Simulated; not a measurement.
Reactions of ClFGeH₄Si (`[F][GeH2][SiH2]Cl`).

Calculated with an electronic-structure code (gas phase, PBE0-D4/def2-TZVP geometries, no zero-point term in ΔE). CCSD(T)/CBS adds triple-zeta CCSD(T) − MP2 to the extrapolated MP2 energy (def2 sets, frozen cores). This one scheme is used for every species. Functionals use def2-TZVPP. For Ge, Ti outer-core shells are correlated without core-valence functions, which leaves a few kJ/mol of doubt a bond. Scalar relativity is left out up to krypton. Each species was taken in one conformer, which may not be the lowest.

```csv
reaction,PBE0-D4 (eV)
`[F][GeH2][SiH2]Cl` + H₂O → `[OH][GeH2][F]` + `[SiH3]Cl`,-0.25
`[F][GeH2][SiH2]Cl` + `[OH][Al]([F])[SH]` → `O[SiH2][GeH2][F]` + `[F][Al]([SH])[Cl]`,-0.19
`[F][GeH2][SiH2]Cl` + `[SiH3]C1(Cl)CC1` → `[F][GeH2][SiH2][SiH3]` + `ClC1(Cl)CC1`,1.40
`[F][GeH2][SiH2]Cl` + SiH₄ → `[F][GeH2][SiH3]` + `[SiH3]Cl`,-0.05
`[F][GeH2][SiH2]Cl` + `Cl[SiH](Cl)Cl` → `Cl[SiH2][SiH](Cl)Cl` + `[F][GeH2][Cl]`,0.27
`[F][GeH2][SiH2]Cl` + `BO[SiH](N)[SiH3]` → `BO[SiH2][GeH2][F]` + `N[SiH]([SiH3])Cl`,0.03
`[F][GeH2][SiH2]Cl` + `NC[SiH](O)O` → `[NH2][GeH2][F]` + `O[SiH](O)C[SiH2]Cl`,-1.29
`[F][GeH2][SiH2]Cl` + `[CH3][Ti]([OH])([Cl])[Cl]` → `C[SiH2][GeH2][F]` + `[OH][Ti]([Cl])([Cl])[Cl]`,-0.88
`[F][GeH2][SiH2]Cl` + `O[SiH3]` → `O[SiH2][GeH2][F]` + `[SiH3]Cl`,-0.03
`[F][GeH2][SiH2]Cl` + `CCl` → `ClC[SiH2]Cl` + `[F][GeH3]`,0.16
```

(1) Give the CCSD(T)/CBS values in the same order. (An estimate is asked.)

Largest T1 diagnostic: 0.024, for `[OH][Ti]([Cl])([Cl])[Cl]`.

## Answers

(1) The calculation gave: -0.35, -0.20, 1.54, -0.06, 0.31, 0.03, -1.43, -0.80, -0.03, 0.09 eV.

Wall times of runs on species here (3 to 13 atoms): PBE0-D4/def2-TZVPP single point (28 runs), 0.2 to 7.5 s each on 2 to 4 threads, plus one NVIDIA H100 GPU for one of the runs; PBE0-D4/def2-TZVP vibrational analysis (22 runs), 0.8 s to 4 min each on 2 to 4 threads. They ran on various AMD EPYC, Arm Neoverse and Intel Xeon processors (where recorded). Some hosts and some GPUs were shared, and the program was a development build.
